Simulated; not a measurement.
Task: The mean radii <r> (bohr) of the occupied orbitals of an atom or ion are listed with their occupations. Method: scalar-relativistic Kohn-Sham, LDA (Slater exchange, Perdew-Wang correlation), spin-polarised, spherical densities, finite nucleus; Fermi nuclear charge, rms radius of each element as measured or else 0.836 A^(1/3) + 0.57 fm; computed with a radial shooting solver on a logarithmic mesh with Libxc functionals.

| orbital | occ. | <r> |
|---|---|---|
| 1s up | 1 | 0.009989 |
| 1s down | 1 | 0.009989 |
| 2s up | 1 | 0.04193 |
| 2s down | 1 | 0.04193 |
| 2p up | 3 | 0.04206 |
| 2p down | 3 | 0.04206 |
| 3s up | 1 | 0.1094 |
| 3s down | 1 | 0.1094 |
| 3p up | 3 | 0.1187 |
| 3p down | 3 | 0.1187 |
| 3d up | 5 | 0.1095 |
| 3d down | 5 | 0.1095 |
| 4s up | 1 | 0.2334 |
| 4s down | 1 | 0.2334 |
| 4p up | 3 | 0.2613 |
| 4p down | 3 | 0.2613 |
| 4d up | 5 | 0.2699 |
| 4d down | 5 | 0.2699 |
| 4f up | 7 | 0.2564 |
| 4f down | 7 | 0.2564 |
| 5s up | 1 | 0.4611 |
| 5s down | 1 | 0.4611 |
| 5p up | 3 | 0.5330 |
| 5p down | 3 | 0.5330 |
| 5d up | 5 | 0.6028 |
| 5d down | 5 | 0.6028 |
| 6s up | 1 | 0.9503 |
| 6s down | 1 | 0.9501 |
| 5f up | 7 | 0.7303 |
| 5f down | 7 | 0.7301 |
| 6p up | 3 | 1.198 |
| 6p down | 3 | 1.197 |
| 7s up | 1 | 2.564 |
| 6d up | 5 | 1.865 |
| 6d down | 5 | 1.855 |

Name the element and its charge. Open shells, if any, are filled with parallel spins first.

Result: Z = 111, roentgenium, charge 0: Rg in [Rn] 5f14 6d10 7s1. The 1s radius gives Z: for a bare nucleus <r> = (2 gamma + 1)/(2Z) with gamma = sqrt(1 - (Z/c)^2), 0.009788 bohr for Z = 111, and screening makes it slightly larger (0.009989 here). The occupations add up to 111, and the charge is Z minus that.

Timing: the calculation behind this took 0.51 s (wall time) on one thread (processor not recorded).
